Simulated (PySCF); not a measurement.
# Removing the step error of a finite difference

System: H$_{5}$BClNO$_{2}$ (SMILES N.OB(O)Cl), singlet, at the geometry of the source list. Level: CAMB3LYP/6-31G, polarisability run with PySCF. Sums are taken with unrounded values, so a last digit can differ.

Second differences of the energy in a field along z gave a polarisability along z of 27.322 bohr³ at step 0.005 and 27.374 bohr³ at step 0.02 (atomic units).

Extrapolate to zero step.

The leading error of a symmetric difference goes as h², so A(h) = A0 + c h². Then c = (27.374 - (27.322))/(0.02² - 0.005²) = 137 (atomic units) and A0 = 27.322 - c × 0.005² = 27.319 bohr³. The analytic value from the same program and level is 27.319 bohr³: the smaller step missed it by 0.003, the extrapolation by 0.000.
